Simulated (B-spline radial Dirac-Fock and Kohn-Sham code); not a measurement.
Relativistic shifts of the levels of Es⁹⁺

System: einsteinium as Es⁹⁺, [Rn] 5f4.

Both columns are ΔSCF binding energies of the configuration average from a radial finite-basis atomic code: non-relativistic Hartree-Fock with a point nucleus, and Dirac-Fock with a finite nucleus and the Coulomb interaction alone, averaged over the two j levels with weights 2j+1.

| shell | Hartree-Fock (eV) | Dirac-Fock (eV) | shift (eV) | shift (%) |
| --- | --- | --- | --- | --- |
| 1s | 117804.8 | 139518.5 | +21713.67 | +18.43 |
| 2s | 21027.4 | 27103.9 | +6076.44 | +28.90 |
| 2p | 20372.4 | 22479.6 | +2107.19 | +10.34 |
| 3s | 5615.2 | 7195.0 | +1579.76 | +28.13 |
| 3p | 5290.8 | 5897.9 | +607.09 | +11.47 |
| 3d | 4690.8 | 4654.9 | -35.95 | -0.77 |
| 4s | 1629.9 | 2071.1 | +441.20 | +27.07 |
| 4p | 1475.0 | 1636.7 | +161.72 | +10.96 |
| 4d | 1187.1 | 1170.6 | -16.47 | -1.39 |
| 4f | 784.2 | 728.1 | -56.16 | -7.16 |
| 5s | 496.2 | 610.6 | +114.38 | +23.05 |
| 5p | 429.9 | 465.8 | +35.91 | +8.35 |
| 5d | 309.8 | 300.1 | -9.74 | -3.14 |
| 5f | 171.2 | 156.7 | -14.50 | -8.47 |
| 6s | 176.8 | 205.3 | +28.51 | +16.13 |
| 6p | 150.6 | 158.3 | +7.71 | +5.12 |

Relativity binds 1s, 2s, 2p, 3s, 3p, 4s, 4p, 5s, 5p, 6s, 6p more strongly, among those listed most of all 2s in relative terms, and 3d, 4d, 4f, 5d, 5f more weakly, because the contracted s and p shells screen the nucleus better.

Values without a named source are computed, but for edge energies of neutral atoms, which are taken from tables.
